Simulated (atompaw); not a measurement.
# Scattering properties, PAW (atompaw) potential for Ni (Z = 28)

```
Element                 : nickel
Generator               : atompaw 4.2.0.5
Type                    : PAW
Functional              : LDA (PW92)
Relativity              : scalar-relativistic
Frozen core             : [Ne] 3s2
Valence charge          : 16
Reference configuration : 3p6 3d9 4s1 4p0
Partial waves           : 4s (bound): rc 2.00 bohr; 4s channel at 0.2 Ry: rc 2.00 bohr; 3p (bound): rc 1.05 bohr; 4p (bound, empty): rc 1.25 bohr; 3d (bound): rc 1.50 bohr; 3d channel at 0.4 Ry: rc 1.50 bohr
Local potential         : troulliermartins scheme with l = 3 at 0 Ry, radius 1.40 bohr
Core correction         : smooth core density matched at 0.88 bohr
Augmentation charge     : sinc compensation charge, radius 1.65 bohr; PAW radius 2.00 bohr; waves and projectors: custom polynom vanderbiltortho
```

The phase is arctan(r·u′/u) with u = r·R(r), unwrapped; energies in Ry, scanned from -7 to 5 Ry. A pole is an energy at which the radial function vanishes at the test radius. The pseudo phase is shifted by a multiple of π to meet the all-electron one at the reference energy, and phase errors are pseudo minus all-electron; the curves can meet again beyond the range given. Levels narrower than the energy grid can be missing from the lists of poles.

Question: For each channel, where are the poles, and over which energies does the pseudopotential scatter like the atom?

Answer:

```
channel  radius (bohr)  reference energy (Ry)  poles, all-electron  poles, pseudo  unbroken range about the reference energy with phases within 0.05 rad  phase error 1 Ry above the reference energy (rad)
      s           2.00                  -0.35                 4.15           4.12                                                        the whole range                                             -0.000
      p           2.00                  -0.06                -4.80          -4.80                                                        the whole range                                             +0.000
      d           2.00                  -0.36                -0.01          -0.01                                                        the whole range                                             +0.000
```

Note: ghost state, extra bound levels that the all-electron valence spectrum of the same l lacks: s at -147.6 eV. A true bound ghost makes a file unfit for plane-wave use.

Phases in the s channel:

| E (Ry) | all-electron | pseudo |
| --- | --- | --- |
| -7.00 | 1.382 | 1.370 |
| -6.76 | 1.374 | 1.366 |
| -6.52 | 1.367 | 1.361 |
| -6.28 | 1.361 | 1.356 |
| -6.04 | 1.355 | 1.351 |
| -5.80 | 1.348 | 1.345 |
| -5.56 | 1.342 | 1.339 |
| -5.32 | 1.335 | 1.333 |
| -5.08 | 1.327 | 1.326 |
| -4.84 | 1.319 | 1.318 |
| -4.60 | 1.311 | 1.310 |
| -4.36 | 1.302 | 1.301 |
| -4.12 | 1.292 | 1.291 |
| -3.88 | 1.280 | 1.280 |
| -3.64 | 1.268 | 1.268 |
| -3.40 | 1.254 | 1.254 |
| -3.16 | 1.238 | 1.238 |
| -2.92 | 1.221 | 1.220 |
| -2.68 | 1.200 | 1.200 |
| -2.44 | 1.176 | 1.176 |
| -2.20 | 1.148 | 1.148 |
| -1.96 | 1.114 | 1.114 |
| -1.72 | 1.072 | 1.072 |
| -1.48 | 1.021 | 1.021 |
| -1.24 | 0.955 | 0.955 |
| -1.00 | 0.868 | 0.868 |
| -0.76 | 0.752 | 0.752 |
| -0.52 | 0.591 | 0.591 |
| -0.28 | 0.371 | 0.371 |
| -0.04 | 0.082 | 0.082 |
| 0.20 | -0.246 | -0.246 |
| 0.44 | -0.552 | -0.552 |
| 0.68 | -0.795 | -0.795 |
| 0.92 | -0.974 | -0.974 |
| 1.16 | -1.103 | -1.103 |
| 1.40 | -1.199 | -1.199 |
| 1.64 | -1.271 | -1.272 |
| 1.88 | -1.328 | -1.328 |
| 2.12 | -1.374 | -1.374 |
| 2.36 | -1.411 | -1.411 |
| 2.60 | -1.442 | -1.443 |
| 2.84 | -1.469 | -1.470 |
| 3.08 | -1.493 | -1.493 |
| 3.32 | -1.513 | -1.514 |
| 3.56 | -1.532 | -1.533 |
| 3.80 | -1.549 | -1.550 |
| 4.04 | -1.564 | -1.566 |
| 4.28 | -1.579 | -1.581 |
| 4.52 | -1.592 | -1.595 |
| 4.76 | -1.605 | -1.608 |
| 5.00 | -1.618 | -1.621 |

Cost: the atompaw run behind this took 6.5 s on one thread (processor not recorded).
